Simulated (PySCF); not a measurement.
## Finite-field polarisability of O²⁺ (oxygen, charge +2)

[He] 2s2 2p2, high-spin 3P determinant. Calculation: PySCF 2.14, in aug-cc-pVDZ-DK (4s3p2d, 23 functions); the spin-free X2C one-electron Hamiltonian (Gaussian nucleus). Frozen: 1s2. Energy changes in a uniform field (μhartree):

```
axis  F (au)        HF       MP2      CCSD   CCSD(T)
   x    0.01   -96.296   -89.102   -87.549   -87.674
   x    0.02  -385.163  -356.433  -350.208  -350.707
   y   0.011  -105.775  -101.087   -98.689   -98.742
   y   0.022  -423.077  -404.346  -394.753  -394.968
```

By symmetry the remaining axis equals y.

Question: Derive α along x at CCSD(T) from the two fields.

Answer: With ΔE = −αF²/2 − γF⁴/24, α = −(16 ΔE(F) − ΔE(2F))/(6F²) = 1.753 bohr³.

Question: And the mean polarisability at each level?

Answer: The components xx, yy, zz at CCSD(T) are 1.753, 1.632, 1.632, the third axis being equal by symmetry to one of the two computed. Means: HF 1.808, MP2 1.708, CCSD 1.671, CCSD(T) 1.673 bohr³.

A double-zeta set is small for polarisabilities.
